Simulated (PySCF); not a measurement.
Mapped SMILES: `[O:1]=[C:2](/[CH:3]=[CH:4]/[O:5][SiH3:6])[CH2:7][CH2:8][SiH3:9]`. Each H is labelled by its parent atom.

- GFN2-xTB structure
- shieldings: GIAO PBE0/pcSseg-1
- run in PySCF 2.14
- rapidly exchanging positions averaged, no solvent model, single conformer, relativity neglected

References, each an isolated molecule treated in the same way: TMS for 13C (σ = 186.93 ppm), 1H (σ = 31.72 ppm), 29Si (σ = 349.16 ppm); 17O (σ = 336.08 ppm) vs H2O.

```csv
atoms,nucleus,count,δ (ppm)
H(C8),1H,2,0.71
C4,13C,1,167.0
C8,13C,1,?
Si9,29Si,1,-78.3
C2,13C,1,207.3
H(C7),1H,2,?
C3,13C,1,116.5
H(Si6),1H,3,5.10
H(Si9),1H,3,?
O1,17O,1,546.6
C7,13C,1,42.7
Si6,29Si,1,-29.7
H(C4),1H,1,?
H(C3),1H,1,5.93
O5,17O,1,?
```

Task: Fill in the missing shifts.

Result: 
- C8: 4.7 ppm, sp3 CH2 bonded to Si; an electropositive neighbour leaves it electron-rich and shielded
- H(C4): 7.93 ppm, hydrogen on an alkene carbon bearing oxygen; attached to an sp2 carbon and in the plane of the double bond
- H(Si9): 4.13 ppm, hydrogen on a silicon bonded to C
- H(C7): 2.62 ppm, hydrogen on an sp3 CH2 α to a carbonyl; α to C=O
- O5: 120.3 ppm, oxygen bonded to C, Si

Shifts are as computed. Against solution values, carbons near 30 ppm lie about +3 ppm off and those near 130 ppm about +5 ppm. Of 1309 compounds with measured shifts, 239 miss one by over three times the rms of a fit or turn the order of signals round; such compounds aren't used in these exercises. Unscaled 17O shifts of doubly bonded oxygen tend to come out too high, by tens of ppm or more. Experimental scales use liquid or dissolved standards, which lie at an offset from isolated H2O (liquid H2O: subtract about 36 ppm).

Cost: the PBE0/pcSseg-1 NMR shielding run behind this (21 atoms in its input) took 48 s of wall time on one thread of Arm Neoverse V2, with a peak memory of 1.2 GiB. The host was shared with other jobs, which can slow a run.
